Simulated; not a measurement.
`BC[SiH2]S` + HCl → `S[SiH2]Cl` + `BC`  (ligand exchange at the Si–C bond)

Calculated with an electronic-structure code (gas phase, PBE0-D4/def2-TZVP geometries, no zero-point term in ΔE). CBS: MP2 limit from def2 TZ/QZ plus the TZ coupled-cluster correction, frozen cores. This one scheme is used for every species. DFT in def2-TZVPP. Each species was taken in one conformer, which may not be the lowest.

Question: Is it downhill or uphill in electronic energy at CCSD(T)/CBS, and by how much? (An estimate is asked.)

Answer: Computed: Downhill: ΔE = -80.8 kJ/mol.

Question: What do these levels give: PBE0-D4, B2PLYP, BLYP, MP2/def2-SVP, SCS-MP2/def2-TZVPP, MP2/CBS(def2)? (Best estimate.)

Answer: Computed: PBE0-D4 -80.2, B2PLYP -86.2, BLYP -88.2, MP2/def2-SVP -78.6, SCS-MP2/def2-TZVPP -82.2, MP2/CBS(def2) -84.1 kJ/mol.

Largest T1 diagnostic among the species: 0.011.

From BLYP to BHLYP (50 % exact exchange), in def2-TZVPP and without D4, ΔE moves by −3.3 kJ/mol. The D4 term adds +4.9 kJ/mol with B3LYP and +3.0 kJ/mol with PBE0; it sums over pairs of atoms, weighted by their polarisabilities, and B3LYP, whose exchange is more repulsive, gets the larger term.

B3LYP here is the variant with VWN-RPA as its local correlation; programs differ in this.

Wall-clock times of runs on species here (2 to 11 atoms): CCSD(T)/def2-SVP single point (4 runs), 0.1 to 4.3 s each; PBE0-D4/def2-TZVP vibrational analysis (4 runs), 1.5 s to 3.4 min each. They ran on 2 threads of Arm Neoverse V1 (where recorded). Some hosts were shared with other jobs. The program was a development build.
